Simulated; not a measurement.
The numbers below are computed, except where a source is named.
How relativity changes the ionisation of the uranium ion U2+ ([Rn] 5f4) to U3+ ([Rn] 5f3). Spin-unpolarised spherical Kohn-Sham, PBE, point nucleus unless stated (finite: rms radius 5.8571 fm), a radial shooting solver on a logarithmic mesh with Libxc functionals. A level marked "c x" has the speed of light scaled by that factor and shares open shells by 2j + 1; other Dirac levels either fill j = l - 1/2 first or share by 2j + 1.

| level | E(U2+) (hartree) | E(U3+) (hartree) | IE (eV) | HOMO | <r> HOMO (bohr) |
|---|---|---|---|---|---|
| non-rel. | -25668.0337 | -25667.1261 | 24.696 | 5f | 1.358 |
| scalar-rel. | -27978.4200 | -27977.7065 | 19.415 | 5f | 1.541 |
| scalar-rel., finite nucleus | -27960.7530 | -27960.0392 | 19.422 | 5f | 1.541 |
| Dirac, 2j+1 shares | -28082.2230 | -28081.5171 | 19.209 | 5f7/2 | 1.575 |
| Dirac, low j first | -28082.2875 | -28081.5721 | 19.467 | 5f5/2 | 1.533 |
| Dirac, 2j+1 shares, finite nucleus | -28064.2084 | -28063.5022 | 19.217 | 5f7/2 | 1.574 |
| Dirac, c x 0.85 | -29517.8257 | -29517.1876 | 17.365 | 5f7/2 | 1.708 |
| Dirac, c x 3 | -25880.8104 | -25879.9263 | 24.058 | 5f7/2 | 1.376 |
| Dirac, c x 100 | -25668.2208 | -25667.3133 | 24.696 | 5f7/2 | 1.358 |

NIST Atomic Spectra Database: 19.8 eV (measured). The relativistic part of the total energy of U2+ is -2396 hartree (Dirac, 2j+1 shares, finite nucleus), 9.3 % of the non-relativistic value. Spin polarisation and multiplet splitting of open shells are left out at every level.

Beside tabulated values, note that relativity, absent from the non-relativistic runs, is large for the heavy elements, and spin-unpolarised runs miss the spin-polarisation part of the exchange energy of open shells, and scalar-relativistic runs lack spin-orbit coupling.

Timing: 18 timed runs behind this needed 0.18 to 0.31 s of wall time each (median 0.28 s), on one thread (processor not recorded).
